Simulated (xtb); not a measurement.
Intended: AlI$_{2}$ (SMILES [I][Al+][I]), charge +1, singlet, geometry from GFN2-xTB (such geometries of metal compounds can be far from the true shape), xtb with GFN2-xTB.

The xtb input:
```
$ xtb mol.xyz --gfn 2 --chrg 1 --uhf 0 --alpb mthanol --json

# file mol.xyz
3

Al     0.00000000     0.00000000     0.00000000
I     -0.00000000    -0.00000000    -2.47377043
I      0.00000000     0.00000000     2.47377043
```

It wrote (shortened):

```
   ID    Z sym.   atoms
    1   13 Al     1
    2   53 I      2, 3

           -------------------------------------------------
          |                Calculation Setup                |
           -------------------------------------------------

########################################################################
[ERROR] Program stopped due to fatal error
-2- Could not setup defaults
-1- solv_model_loadInternalParam: solvent: 'mthanol' is not parametrized
########################################################################
```

### Question
What went wrong, and how is it mended?

### Answer
The solvent name is misspelt. The program stops before any SCF cycle: `-1- solv_model_loadInternalParam: solvent: 'mthanol' is not parametrized`. Mend: a solvent from the ALPB list, or none as in the mended run.
```diff
-$ xtb mol.xyz --gfn 2 --chrg 1 --uhf 0 --alpb mthanol --json
+$ xtb mol.xyz --gfn 2 --chrg 1 --uhf 0 --json
```
The mended run converges to -8.32149 Eh.
